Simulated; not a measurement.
Input (PBE0/STO-3G):

Input:
```yaml
crystal:
  periodic: [false, false, false]
  atoms:
    - {symbol: C, position_ang: [-2.43277278, 0.10579874, -0.05190472]}
    - {symbol: C, position_ang: [-0.99922782, 0.58830399, -0.06370154]}
    - {symbol: C, position_ang: [-0.11162489, -0.35959088, 0.02596769]}
    - {symbol: Cl, position_ang: [1.76201171, -0.03261829, 0.03417021]}
    - {symbol: H, position_ang: [-2.95616935, 0.42684390, -0.96185182]}
    - {symbol: H, position_ang: [-2.98740826, 0.56219915, 0.77821323]}
    - {symbol: H, position_ang: [-2.57697373, -0.99583124, 0.03119948]}
    - {symbol: H, position_ang: [-0.17189485, -1.44577189, 0.10937695]}
basis:
  gaussian:
    orbitals: STO-3G
hamiltonian:
  xc: {name: PBE0}
total_charge: -1
```

End of the output:

```
integrals: 0.01 GiB planned
360 factors; integrals over basis functions are off by at most 4.3e-5 eV
mean field: 0.10 GiB planned
mean field evaluation 1: about -15509.3541 eV, gradient 2.6e1 eV
mean field evaluation 2: about -15504.2026 eV, gradient 5.1e1 eV
mean field evaluation 4: about -15511.4775 eV, gradient 1.5e0 eV
mean field evaluation 8: about -15511.4538 eV, gradient 8.6e-3 eV
mean field -15511.45383816 eV, -570.0354145112 hartree, gradient 2.2e-5 eV, S^2 0.000000; 0 other end points of the search recorded, 0 dependent functions left out
reference -15511.45385244 eV, -570.0354150363 hartree; 20, 20 occupied and 8, 8 virtual orbitals, 360 factors
Total energy: -15511.45385244 eV, -570.0354150363 hartree
```

It need not be the lowest isomer of its formula. Whether it binds its extra electron was not tested at this geometry.
